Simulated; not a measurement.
Frontier orbitals of `CC[N](C)[Al]([F])[F]`.

Cartesian coordinates in Å:
```
C 0.2149 1.5166 -1.1993
C -0.0940 0.0456 -1.0331
N -0.0571 -0.4122 0.3395
C -0.3554 -1.8277 0.4451
Al 0.2880 0.5099 1.7939
F 0.6395 2.1127 1.8431
F 0.2598 -0.2852 3.2325
H 1.2148 1.7620 -0.8326
H 0.1701 1.7910 -2.2548
H -0.5013 2.1422 -0.6609
H -1.0873 -0.1675 -1.4574
H 0.6193 -0.5450 -1.6285
H -1.3546 -2.0544 0.0494
H -0.3239 -2.1583 1.4851
H 0.3673 -2.4298 -0.1220
```

Total charge 0; spin multiplicity 1. The structure was optimised at the PBE0-D4/def2-TZVP level. It is one conformer, not always the lowest. Basis def2-TZVPP.

Orbital energies of one run (eV). Highest occupied ones, from the top: -5.43, -8.29, -8.53, -8.75, -9.03, -9.26, -9.28, -9.65, -9.67, -10.20, -10.22, -10.87, -11.55, -11.59. Empty: -1.22, -0.21, 0.50, 0.70, 1.87, 2.02.

Task: Which functional gave them?
A. CAM-B3LYP
B. r2SCANh
C. revPBE
D. PBE0

Result: C. HOMO energies: revPBE -5.43, CAM-B3LYP -8.17, PBE0 -6.78, r2SCANh -6.21 eV.

Wall times of runs on this molecule (15 atoms): PBE0-D4/def2-TZVPP single point, 4.1 s; PBE0-D4/def2-TZVP relaxation, 40 s; PBE0-D4/def2-TZVP vibrational analysis, 5.2 min. They ran on 4 threads of Intel Xeon Platinum 8488C. The hosts were shared with other jobs. The program was a development build.
